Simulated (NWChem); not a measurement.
```json
[
 {"": "A", "SMILES": "C(=O)[Si](O)(Cl)Cl", "formula": "CH2Cl2O2Si", "geometry optimised at": "B3LYP/6-31G* (spherical d)"},
 {"": "B", "SMILES": "[Cl][TiH]([Cl])[Cl]", "formula": "TiHCl3", "geometry optimised at": "PBE0/def2-SVP"},
 {"": "C", "SMILES": "[NH]=[Mo](=[O])([OH])[Cl]", "formula": "MoNH2O2Cl", "geometry optimised at": "PBE0/def2-SVP"},
 {"": "D", "SMILES": "[F][Ca][F]", "formula": "CaF2", "geometry optimised at": "PBE0-D3(BJ)/def2-TZVP"}
]
```

Question: Rank by dipole moment, lowest first, as NWChem gives it at r2SCAN/def2-SVP; def2 core potentials past Kr. Flexible species stand in one conformer each, which need not be the lowest.

Answer: B (0.36 D), A (1.31 D), C (3.30 D), D (4.05 D)
